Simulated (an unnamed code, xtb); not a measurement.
One start relaxed at several levels (xtb for GFN2-xTB, else the unnamed code in def2-TZVP with def2 ECPs; the unnamed code runs restricted): W(O)3 (intended: SMILES [O]=[W](=[O])=[O]), every atom displaced at random, sigma 0.30 A.

```xyz
4

W     -0.0281    -0.2987    -0.3096
O      0.4844     0.5792    -1.6476
O      0.7132     0.7644     1.3499
O     -1.1696    -1.0449     0.6072
```
Charge 0, spin multiplicity 1.

Bonds are judged by distance (1.2 times the sum of covalent radii, 1.32 for bridging hydrogen, 1.5 where pieces are held stiffly; atoms across a flat four-ring of two O, N, S or halogen bridges, and doubly bridged s-block atoms, are not joined).

```
level     first stationary point  lowering from it (kcal/mol)  final structure  point group  O–W bonds (Å)  lowest mode (cm⁻¹)  rough cost (core-s, shared machine)
--------  ----------------------  ---------------------------  ---------------  -----------  -------------  ------------------  -----------------------------------
GFN2-xTB                 minimum                          0.0       same bonds          C3v          1.734                  98                                    -
PBE                      minimum                          0.0       same bonds          C3v          1.737                 293                                   40
PBE0                     minimum                          0.0       same bonds          C3v          1.716                 286                                   60
```

Spin–orbit coupling is left out, which matters for heavy atoms.
